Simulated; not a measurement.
Species: the lawrencium ion Lr3+. Configuration: [Hg] 5f14 6p5 6f1 (not the ground configuration). Calculated with a radial shooting solver on a logarithmic mesh with Libxc functionals: scalar-relativistic Kohn-Sham, OLYP, spin-unpolarised, spherical densities, point nucleus.

Local quantities along the radius. ELF = 1/(1 + alpha^2) is the electron localisation function; alpha = (tau - tau_W)/tau_unif compares the Pauli kinetic energy density with that of the uniform gas. tau is taken from the large components.

r (bohr)     ELF    alpha
0.0006786  1.000  0.01471
0.000942   1.000  0.01793
0.001297   0.999  0.02261
0.001801   0.999  0.03023
0.0025     0.998  0.04340
0.00347    0.995  0.06846
0.004817   0.985   0.1218
0.006634   0.944   0.2446
0.00921    0.762   0.5585
0.01278    0.425    1.162
0.01775    0.352    1.358
0.02464    0.597   0.8214
0.03393    0.751   0.5765
0.0471     0.577   0.8557
0.06538    0.351    1.361
0.09076    0.625   0.7742
0.125      0.629   0.7684
0.1735     0.328    1.431
0.2409     0.670   0.7026
0.3344     0.559   0.8888
0.4642     0.334    1.412
0.6392     0.643   0.7447
0.8874     0.498    1.005
1.232      0.478    1.044
1.71       0.405    1.212
2.374      0.055    4.153
3.269      0.004    15.42
4.538      0.009    10.22
6.3        0.004    15.56
8.745      0.000    51.80
12.14      0.000    607.1

On this mesh the ELF has minima near r = 0.015, 0.065, 0.17, 0.39 bohr, which separate the shells, and maxima near 0.034 (0.75), 0.11 (0.70), 0.28 (0.70), 0.64 (0.64), 1.4 (0.48).

The run behind this took 0.23 s of wall time on one thread of Arm Neoverse V2. The host was shared, so the time is rough.
